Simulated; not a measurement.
Reactions of `[F][Zn][BH][SiH3]`.

Isolated molecules relaxed with PBE0-D4/def2-TZVP; ΔE leaves out vibrations. CCSD(T)/CBS is the MP2 limit (def2-TZVPP, def2-QZVPP) plus CCSD(T) − MP2 in def2-TZVPP, frozen cores. This one scheme is used for every species. Functionals use def2-TZVPP. B3LYP here is the variant with VWN-RPA as its local correlation; programs differ in this. For As, Ga, Ge outer-core shells are correlated without core-valence functions, which leaves a few kJ/mol of doubt a bond. Scalar relativity is left out up to krypton. One conformer a species, not always the lowest.

| reaction | MP2/CBS(def2) (kJ/mol) | B3LYP-D4 (kJ/mol) | ωB97X-V (kJ/mol) |
| --- | --- | --- | --- |
| `[F][Zn][BH][SiH3]` + H–F → `FB[SiH3]` + `[F][ZnH]` | -130 | -144 | -145 |
| `[F][Zn][BH][SiH3]` + `COB(O)S` → `COB(S)O[SiH3]` + `[BH2][Zn][F]` | -102 | -97 | -93 |
| `[F][Zn][BH][SiH3]` + `[OH][GeH2][F]` → `[BH2][Zn][F]` + `[OH][GeH]([F])[SiH3]` | -24 | -25 | -23 |
| `[F][Zn][BH][SiH3]` + `BNCC` → `BN([SiH3])CC` + `[BH2][Zn][F]` | -52 | -40 | -40 |
| `[F][Zn][BH][SiH3]` + `[CH3][GaH2]` → `[SiH3][BH][GaH2]` + `[CH3][Zn][F]` | -1 | 0 | 1 |
| `[F][Zn][BH][SiH3]` + H₂ → `[BH2][Zn][F]` + SiH₄ | -29 | -30 | -32 |
| `[F][Zn][BH][SiH3]` + `BO[SiH3]` → `[SiH3]BO[SiH3]` + `[BH2][Zn][F]` | 16 | 13 | 13 |
| `[F][Zn][BH][SiH3]` + `C1[SiH2][AsH]1` → `[SiH3][As]1C[SiH2]1` + `[BH2][Zn][F]` | -62 | -47 | -45 |
| `[F][Zn][BH][SiH3]` + `BO[SiH2]S` → `BO[SiH2]S[SiH3]` + `[BH2][Zn][F]` | -83 | -70 | -70 |

Q: Give the CCSD(T)/CBS values in the same order. (Estimate.)

A: The calculation gave: -132, -94, -22, -43, -2, -28, 15, -50, -71 kJ/mol.

Largest T1 diagnostic: 0.018, for `[F][ZnH]`.

Wall-clock times of runs on species here (2 to 15 atoms): PBE0-D4/def2-TZVPP single point (22 runs), 0.05 to 7 s each on 2 to 4 threads, plus one NVIDIA H100 GPU for one of the runs; PBE0-D4/def2-TZVP vibrational analysis (19 runs), 0.15 s to 7.2 min each on 2 to 4 threads. They ran on various AMD EPYC, Arm Neoverse and Intel Xeon processors (where recorded). Some hosts and some GPUs were shared, so the times are rough. The program was a development build.
